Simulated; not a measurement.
The numbers below are computed, except where a source is named.
Species: the astatine ion At29+. Configuration: [Kr] 4d10 4f10 (the NIST ground configuration). Level of theory: Dirac Kohn-Sham, PBE, spin-unpolarised, spherical densities, point nucleus; open shells are shared between the two j in proportion to 2j + 1 (a radial shooting solver on a logarithmic mesh with Libxc functionals). Some entries of the table are withheld. Estimate them.

orbital,occ.,eigenvalue (eV),r(max) (bohr)
1s1/2,2,-96683.55,(1)
2s1/2,2,-18258.51,0.05452
2p1/2,2,-17591.90,0.03963
2p3/2,4,-14989.60,0.04770
3s1/2,2,-5131.487,0.1534
3p1/2,2,-4831.032,(2)
3p3/2,4,-4241.781,(3)
3d3/2,4,-3755.512,0.1229
3d5/2,6,-3631.455,0.1272
4s1/2,2,-1849.987,0.3402
4p1/2,2,-1717.531,0.3366
4p3/2,4,-1560.989,0.3671
4d3/2,4,-1346.873,0.3548
4d5/2,6,-1316.442,0.3635
4f5/2,4.28571,-1040.220,0.3094
4f7/2,5.71429,-1032.246,0.3131

Answer. 
(1) 1s1/2 r(max) (bohr): 0.009288
(2) 3p1/2 r(max) (bohr): 0.1426
(3) 3p3/2 r(max) (bohr): 0.1588

Run time: the calculation behind this needed 0.18 s (wall time) on one thread (processor not recorded).
